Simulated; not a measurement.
The gradient vanishes at this geometry of [YCl3]+ (point group D3h).

```xyz
4

Y      0.0001     0.0004    -0.0007
Cl     2.3563    -0.3853    -0.6482
Cl    -0.8933    -1.0146     2.0712
Cl    -1.4631     1.3995    -1.4224
```
Charge +1, spin multiplicity 2.

**Question.** A frequency calculation with PBE/def2-TZVP with def2 ECPs, unrestricted follows. What does it show?

**Answer.** First-order saddle, 47i cm⁻¹. Modes (cm⁻¹): 47i, 35, 35, 273, 273, 302. The lowest imaginary mode moves mainly Y1, Cl4, Cl2, Cl3. Stepping along it and relaxing lowers the energy by 2.60 kcal/mol: the bonds are kept (that point against this one: sorted bond angles differing by up to 17°), and the point group is then C3v (very flat minimum (lowest mode 18 cm⁻¹; its symmetry is not resolved)). Another start of this set ends 2.72 kcal/mol lower than the final point (same bonds; that end against this one: Cl–Y 2.36/2.51 against 2.45 Å; sorted bond angles differing by up to 37°, perhaps another electronic state; Cs). At the final point <S²> = 0.75. Spin–orbit coupling is left out, which matters for heavy atoms. The multiplicity was held at 2; other spin states were not compared, and one may lie lower.
